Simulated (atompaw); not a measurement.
Scattering properties, PAW (atompaw) potential for francium (Fr)

```
Element                 : Fr (Z = 87)
Generator               : atompaw 4.2.0.5
Type                    : PAW
Functional              : LDA (PW92)
Relativity              : scalar-relativistic
Frozen core             : [Xe] 4f14 5d10
Valence charge          : 9
Reference configuration : 6s2 6p6 6d0 7s1 7p0
Partial waves           : 6s (bound): rc 2.30 bohr; 7s (bound): rc 3.00 bohr; 6p (bound): rc 3.00 bohr; 7p (bound, empty): rc 3.00 bohr; 6d (bound, empty): rc 3.00 bohr; 6d channel at 0.5 Ry: rc 3.00 bohr
Local potential         : troulliermartins scheme with l = 3 at 0 Ry, radius 2.60 bohr
Core correction         : smooth core density matched at 1.70 bohr
Augmentation charge     : sinc compensation charge, radius 2.45 bohr; PAW radius 3.00 bohr; waves and projectors: custom rrkj gramschmidtortho
```

The phase is arctan(r·u′/u) with u = r·R(r), unwrapped; energies in Ry, scanned from -4 to 5 Ry. A pole is an energy at which the radial function vanishes at the test radius. The pseudo phase is shifted by a multiple of π to meet the all-electron one at the reference energy, and phase errors are pseudo minus all-electron; the curves can meet again beyond the range given. Levels narrower than the energy grid can be missing from the lists of poles.

| channel | radius (bohr) | reference energy (Ry) | poles, all-electron | poles, pseudo | unbroken range about the reference energy with phases within 0.05 rad | phase error 1 Ry above the reference energy (rad) |
| --- | --- | --- | --- | --- | --- | --- |
| s | 3.00 | -0.17 | -1.90, 3.95 | -3.71, -1.90, 4.22 | above -3.7 | +0.014 |
| p | 3.00 | -0.05 | -0.31 | -0.31, 0.66 | below 0.6 | -3.139 |
| d | 3.00 | -0.02 | 1.87 | 1.85, 4.31 | below 3.0 | -0.000 |

Note: ghost state, extra bound levels that the all-electron valence spectrum of the same l lacks: s at -50.6 eV. A true bound ghost makes a file unfit for plane-wave use.

Phases in the s channel:

| E (Ry) | all-electron | pseudo |
| --- | --- | --- |
| -4.00 | 1.366 | 4.505 |
| -3.76 | 1.354 | 4.475 |
| -3.52 | 1.338 | 1.343 |
| -3.28 | 1.317 | 1.320 |
| -3.04 | 1.286 | 1.288 |
| -2.80 | 1.233 | 1.235 |
| -2.56 | 1.108 | 1.110 |
| -2.32 | 0.405 | 0.408 |
| -2.08 | -1.365 | -1.365 |
| -1.84 | -1.605 | -1.605 |
| -1.60 | -1.688 | -1.687 |
| -1.36 | -1.736 | -1.736 |
| -1.12 | -1.775 | -1.775 |
| -0.88 | -1.812 | -1.812 |
| -0.64 | -1.853 | -1.853 |
| -0.40 | -1.901 | -1.901 |
| -0.16 | -1.963 | -1.963 |
| 0.08 | -2.051 | -2.051 |
| 0.32 | -2.186 | -2.185 |
| 0.56 | -2.418 | -2.414 |
| 0.80 | -2.834 | -2.822 |
| 1.04 | -3.433 | -3.409 |
| 1.28 | -3.919 | -3.897 |
| 1.52 | -4.196 | -4.178 |
| 1.76 | -4.353 | -4.338 |
| 2.00 | -4.450 | -4.437 |
| 2.24 | -4.516 | -4.504 |
| 2.48 | -4.564 | -4.552 |
| 2.72 | -4.601 | -4.589 |
| 2.96 | -4.630 | -4.618 |
| 3.20 | -4.655 | -4.642 |
| 3.44 | -4.676 | -4.662 |
| 3.68 | -4.694 | -4.680 |
| 3.92 | -4.711 | -4.695 |
| 4.16 | -4.726 | -4.709 |
| 4.40 | -4.741 | -4.722 |
| 4.64 | -4.755 | -4.734 |
| 4.88 | -4.770 | -4.746 |

Cost: the atompaw run behind this took 81 s of wall time on one thread (processor not recorded).
